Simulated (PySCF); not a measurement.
Excitations are Tamm–Dancoff values on a coarser integration grid. The basis has no diffuse functions, so Rydberg states are missing or too high.

## H4B4 (charge 0, multiplicity 1)

The numbers are results of B3LYP-D3(BJ)/def2-TZVP (PySCF), not measurements. In this run the bonds changed from the drawn structure B1BBB1.

The HOMO comes out as -6.91 eV, the dipole moment is 1.47 D and the LUMO comes out as -2.35 eV. The HOMO–LUMO gap is 4.56 eV, the S1 excitation (TDA) comes out as 3.22 eV and the S1 oscillator strength is 0.000. The T1 excitation (TDA) is 2.78 eV. The S1–T1 gap (TDA) is 0.44 eV and the vertical ionisation energy (Delta-SCF) comes out as 9.29 eV. The total energy comes out as -2769.39 eV and the cost is very roughly 50 core-seconds.

Bonded distances (Å): B1–B2 1.695, B1–B3 1.607, B1–B4 1.637, B1–H5 1.180, B2–B3 1.520, B2–H6 1.173, B3–B4 1.586, B3–H7 1.272, B4–H7 1.373, B4–H8 1.173. Angles (°): B2–B1–B3 54.7, B2–B1–B4 113.2, B2–B1–H5 129.2, B3–B1–B4 58.5, B3–B1–H5 176.1, B4–B1–H5 117.6, B1–B2–B3 59.7, B1–B2–H6 139.2, B3–B2–H6 161.2, B1–B3–B2 65.6, B1–B3–B4 61.7, B1–B3–H7 117.8, B2–B3–B4 127.3, B2–B3–H7 176.6, B4–B3–H7 56.1, B1–B4–B3 59.8, B1–B4–H7 110.1, B1–B4–H8 143.8, B3–B4–H7 50.3, B3–B4–H8 156.4, H7–B4–H8 106.1, B3–H7–B4 73.6.
